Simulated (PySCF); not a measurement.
Job file and geometry (Å, from GFN2-xTB) of an NMR shielding run on SMILES C[C@@H](O)[C@@H]1C[CH2][GeH2]1, C5H12GeO, PySCF, GIAO PBE0/pcSseg-1 NMR shielding, non-relativistic, gas phase; density fitting, a coarse starting grid and PySCF grid level 2 are the driver's defaults:

```
$ OMP_NUM_THREADS=1 python probes_run.py task.json out

{"job": {"kind": "nmr", "xc": "PBE0", "basis": "pcSseg-1"}, "charge": 0, "multiplicity": 1}
C     -0.705232     2.226567     0.292516
C     -0.943202     0.772740     0.698324
O     -1.658656     0.057488    -0.294055
C      0.325706    -0.027198     0.926536
C      1.248793    -0.137738    -0.308711
C      1.312703    -1.657161    -0.573527
Ge    -0.005276    -2.001337     0.870702
H     -1.654770     2.751713     0.191431
H     -0.111369     2.730199     1.050586
H     -0.177802     2.279407    -0.656350
H     -1.526488     0.767263     1.636342
H     -2.448336     0.548590    -0.540651
H      0.849857     0.361215     1.800038
H      0.809710     0.372466    -1.162843
H      2.231326     0.296584    -0.123846
H      1.017983    -1.920361    -1.586130
H      2.302736    -2.072988    -0.394745
H      0.495873    -2.808841     2.056379
H     -1.373359    -2.529356     0.546302
```

Task: What does the program print?

Result: 
```
coarse grid: 68160 points
cycle   1  E = -2348.9693905517  dE =  8.588e-02  |g| = 1.089e+00  |ddm| = 3.909e+00
cycle   2  E = -2348.8436803061  dE =  1.257e-01  |g| = 1.313e+00  |ddm| = 1.665e+00
cycle   3  E = -2349.1061187166  dE = -2.624e-01  |g| = 1.581e-01  |ddm| = 1.165e+00
cycle   4  E = -2349.1108263280  dE = -4.708e-03  |g| = 5.711e-02  |ddm| = 1.616e-01
cycle   5  E = -2349.1112870848  dE = -4.608e-04  |g| = 7.668e-03  |ddm| = 4.585e-02
cycle   6  E = -2349.1112982973  dE = -1.121e-05  |g| = 2.074e-03  |ddm| = 1.049e-02
cycle   7  E = -2349.1112992182  dE = -9.209e-07  |g| = 8.667e-04  |ddm| = 2.622e-03
final grid: 144752 points
cycle   8  E = -2349.1112958811  dE =  4.357e-08  |g| = 1.193e-03  |ddm| = 3.454e-03
cycle   9  E = -2349.1112955017  dE =  3.795e-07  |g| = 1.746e-03  |ddm| = 2.572e-03
cycle  10  E = -2349.1112962139  dE = -7.122e-07  |g| = 6.775e-05  |ddm| = 1.542e-03
cycle  11  E = -2349.1112962149  dE = -1.026e-09  |g| = 1.258e-05  |ddm| = 7.363e-05
cycle  12  E = -2349.1112962149  dE = -2.819e-11  |g| = 3.611e-06  |ddm| = 1.307e-05
converged SCF energy = -2349.1112962149

GIAO shielding tensors (ppm)
atom      isotropic    diamagn.    paramagn.     s11        s22        s33       span
  0 C      163.603     247.745     -84.143    141.867    161.029    187.912     46.046
  1 C      115.167     240.611    -125.445     99.357    107.015    139.127     39.770
  2 O      263.667     391.498    -127.831    199.845    280.245    310.911    111.066
  3 C      141.480     250.266    -108.787    120.908    147.828    155.702     34.794
  4 C      162.738     247.328     -84.590    136.555    171.150    180.511     43.956
  5 C      173.795     249.894     -76.099    149.183    172.872    199.330     50.148
  6 Ge    1456.946    2754.884   -1297.938   1364.323   1420.569   1585.946    221.623
  7 H       30.629      29.108       1.521     26.456     28.224     37.206     10.750
  8 H       30.884      29.649       1.235     25.930     28.804     37.918     11.988
  9 H       30.221      30.506      -0.285     26.033     30.540     34.090      8.058
 10 H       27.584      30.612      -3.029     24.841     25.604     32.306      7.466
 11 H       31.078      32.844      -1.766     21.920     27.504     43.811     21.891
 12 H       29.356      32.850      -3.495     25.876     28.710     33.481      7.606
 13 H       29.015      31.702      -2.687     24.257     29.766     33.020      8.763
 14 H       29.520      31.263      -1.743     24.382     28.171     36.007     11.625
 15 H       29.976      29.682       0.294     25.869     26.864     37.194     11.325
 16 H       29.901      29.589       0.312     25.741     27.059     36.903     11.161
 17 H       26.983      29.145      -2.161     21.119     21.635     38.196     17.076
 18 H       26.661      28.756      -2.095     19.858     23.389     36.735     16.877
```

Relativistic effects, spin–orbit coupling among them, are left out; they matter for Ge and for the light atoms bonded to it.

Size and cost of the density-fitted run: 203 basis functions, 40 s wall time on 1 thread of an Arm Neoverse V1, shared host; peak memory 1 GiB.
